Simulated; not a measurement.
Consider the redistribution: `[Cu][I]` + `[SiH3][N]([SiH3])[Ag]` → `[SiH3][N]([SiH3])[Cu]` + `[Ag][I]`.

Isolated molecules relaxed with PBE0-D4/def2-TZVP; ΔE leaves out vibrations. CCSD(T)/CBS adds triple-zeta CCSD(T) − MP2 to the extrapolated MP2 energy (def2 sets, frozen cores). Functionals use def2-TZVPP. HSE06 is defined as in plane-wave codes. def2 core potentials past Kr. For Ag, I outer-core shells are correlated without core-valence functions, which leaves a few kJ/mol of doubt a bond. Scalar relativity is left out up to krypton.

| level | ΔE (kJ/mol) |
| --- | --- |
| PBE-D4 | -27.2 |
| BLYP-D4 | -25.8 |
| r2SCAN-D4 | -28.1 |
| r2SCAN0-D4 | -24.8 |
| HSE06-D4 | -24.3 |
| PBE-QIDH | -23.8 |
| PBE | -28.1 |
| CCSD/CBS(def2) | -23.5 |

Problem. What does CCSD(T)/CBS give? (Estimate.)

Solution. The program gave: -24.3 kJ/mol. The listed levels differ from it by -2.9, -1.5, -3.8, -0.5, 0.0, 0.5, -3.8, 0.8 kJ/mol.

Largest T1 diagnostic among the species: 0.026, so the coupled-cluster value is less sure than usual.

From r2SCAN to r2SCAN0 (25 % exact exchange), in def2-TZVPP and without D4, ΔE moves by +3.2 kJ/mol. Leaving LDA and LC-ωPBE aside and taking each functional with its dispersion term where it has one, the values, not all of them listed here, spread over 7.1 kJ/mol, from B97M-V to BHLYP-D4.

Wall-clock times of runs on species here (2 to 10 atoms): LC-wPBE/def2-TZVPP single point (3 runs), 0.95 to 3 s each; PBE0-D4/def2-TZVP vibrational analysis (4 runs), 9 s to 2.2 min each. They ran on 2 to 4 threads of various AMD EPYC, Arm Neoverse and Intel Xeon processors. The hosts were shared with other jobs. The program was a development build.
